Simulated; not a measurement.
All-electron atom: Tm4+ in [Xe] 4f10 6p1 (not the ground configuration).

Calculated with a radial shooting solver on a logarithmic mesh with Libxc functionals: Dirac Kohn-Sham, LDA (Slater exchange, Perdew-Zunger correlation), spin-unpolarised, spherical densities, finite nucleus; open shells fill j = l - 1/2 first; Fermi nuclear charge, rms radius 5.2256 fm.

Energy parts (eV):
total: -369195.71
kinetic: 408654.56
electron-nucleus: -910923.55
Hartree: 140571.80
exchange-correlation: -7498.52

Orbitals (lengths in bohr, moments of r in powers of bohr; <r^-3> diverges for s and p1/2):
| orbital | occ. | eigenvalue (eV) | <r^-3> | <r^4> | <r^2> | <1/r> |
|---|---|---|---|---|---|---|
| 1s1/2 | 2 | -59218.40 | - | 8.102e-07 | 0.0005494 | 79.00 |
| 2s1/2 | 2 | -10045.50 | - | 0.0001247 | 0.008469 | 19.04 |
| 2p1/2 | 2 | -9582.686 | - | 0.00007602 | 0.006094 | 19.02 |
| 2p3/2 | 4 | -8603.858 | 12810 | 0.0001048 | 0.007310 | 16.41 |
| 3s1/2 | 2 | -2313.931 | - | 0.004715 | 0.05584 | 6.969 |
| 3p1/2 | 2 | -2109.495 | - | 0.004214 | 0.05157 | 6.890 |
| 3p3/2 | 4 | -1902.962 | 2808 | 0.005351 | 0.05838 | 6.222 |
| 3d3/2 | 4 | -1552.269 | 479.6 | 0.003736 | 0.04583 | 6.110 |
| 3d5/2 | 6 | -1507.114 | 417.4 | 0.004021 | 0.04772 | 5.948 |
| 4s1/2 | 2 | -511.9702 | - | 0.1126 | 0.2784 | 2.932 |
| 4p1/2 | 2 | -429.5933 | - | 0.1251 | 0.2893 | 2.826 |
| 4p3/2 | 4 | -382.2144 | 644.7 | 0.1589 | 0.3262 | 2.594 |
| 4d3/2 | 4 | -246.0580 | 95.36 | 0.2121 | 0.3623 | 2.382 |
| 4d5/2 | 6 | -237.3371 | 81.56 | 0.2289 | 0.3763 | 2.325 |
| 5s1/2 | 2 | -110.4187 | - | 3.292 | 1.508 | 1.160 |
| 5p1/2 | 2 | -85.8188 | - | 4.846 | 1.807 | 1.050 |
| 5p3/2 | 4 | -78.3548 | 101.0 | 6.215 | 2.048 | 0.9728 |
| 4f5/2 | 6 | -70.7844 | 13.79 | 0.7565 | 0.5765 | 1.863 |
| 4f7/2 | 4 | -69.3578 | 13.25 | 0.7981 | 0.5914 | 1.840 |
| 6p1/2 | 1 | -30.9206 | - | 122.7 | 9.391 | 0.4455 |
| 6p3/2 | 0 | -29.3854 | 21.34 | 146.5 | 10.29 | 0.4241 |

The highest occupied level is 6p1/2 at -30.921 eV. The electron density at the nucleus is 9.459e+05 e/bohr^3. The density falls to 0.001 e/bohr^3 at r = 3.96 bohr. Summed over all electrons, <r^2> = 37.16 bohr^2, which gives a Langevin (diamagnetic) susceptibility term of -29.4 x 10^-6 cm^3/mol.

Run time: the run behind this took 0.22 s of wall time on one thread (processor not recorded).
